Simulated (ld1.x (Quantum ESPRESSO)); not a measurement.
## Building the RRKJ potential for copper (PBE, non-relativistic).

The input file (ld1.x (Quantum ESPRESSO) 7.5):

```
&input
   title='Cu', zed=29., rel=0, dft='PBE', iswitch=3,
   config='[Ar] 3d9 4s0 4p0',
   nld=3, rlderiv=1.40, eminld=-12.0, emaxld=5.0, deld=0.04
 /
 &inputp
   pseudotype=2, tm=.false., lloc=2,
   nlcc=.true., new_core_ps=.true.,
   file_pseudopw='Cu.UPF', file_wfcaegen='ae.wfc', file_wfcncgen='nc.wfc', file_beta='beta', file_chi='chi'
 /
3
3S  1  0   2.00   0.00  0.65  0.65  0.0
3P  2  1   6.00   0.00  1.10  1.10  0.0
3D  3  2   9.00   0.00  1.30  1.30  0.0
 &test
   configts(1)='3s2 3p6 3d9 4s0 4p0'
 /
```

Command:

```bash
ld1.x < Cu.in > Cu.out
```

The program printed (shortened: banner, matrices, multipoles, cross overlaps and the repeated all-electron block are left out):

```
[... start of the log left out ...]
     Eh   =    1376.178897 Ry,     688.089448 Ha,   18723.867749 eV
     Exc  =    -132.512066 Ry,     -66.256033 Ha,   -1802.918504 eV

     normalization and overlap integrals

     s(1S/1S) =  1.000000  <r> =   0.0529  <r2> =    0.0038  r(max) =   0.0349
     s(2S/2S) =  1.000000  <r> =   0.2387  <r2> =    0.0671  r(max) =   0.2009
     s(2P/2P) =  1.000000  <r> =   0.2078  <r2> =    0.0529  r(max) =   0.1604
     s(3S/3S) =  1.000000  <r> =   0.7201  <r2> =    0.5991  r(max) =   0.6189
     s(3P/3P) =  1.000000  <r> =   0.7494  <r2> =    0.6630  r(max) =   0.6189
     s(3D/3D) =  1.000000  <r> =   0.9178  <r2> =    1.1045  r(max) =   0.5961
     s(4S/4S) =  1.000000  <r> =   2.3110  <r2> =    6.0699  r(max) =   1.9792
     s(4P/4P) =  1.000000  <r> =   2.7734  <r2> =    8.7796  r(max) =   2.3577

     ------------------------ End of All-electron run ------------------------

     --------------------- Generating NC pseudopotential ---------------------

      Generating local pot.: lloc=2, matching radius rcloc =   1.3000

      Computing core charge for nlcc:

       r > 0.33 : true rho core
      Core charge pseudized with two Bessel functions
      Integrated core pseudo-charge :   7.61

      Wfc   3S  rcut= 0.643  Estimated cut-off energy=      300.26 Ry
     l=   0 Node at 0.14700395
      This function has    1 nodes for 0 < r <    0.643

 %%%%%%%%%%%%%%%%%%%%%%%%%%%%%%%%%%%%%%%%%%%%%%%%%%%%%%%%%%%%%%%%%%%%%%%%%%%%%%
     Error in routine compute_phi (1):
     phi has nodes before r_c
 %%%%%%%%%%%%%%%%%%%%%%%%%%%%%%%%%%%%%%%%%%%%%%%%%%%%%%%%%%%%%%%%%%%%%%%%%%%%%%

     stopping ...
```

The run stopped because the RRKJ expansion in Bessel functions gave a pseudo-wave with a node inside its radius.

The run took about 0.1 s on one core of a shared server CPU.
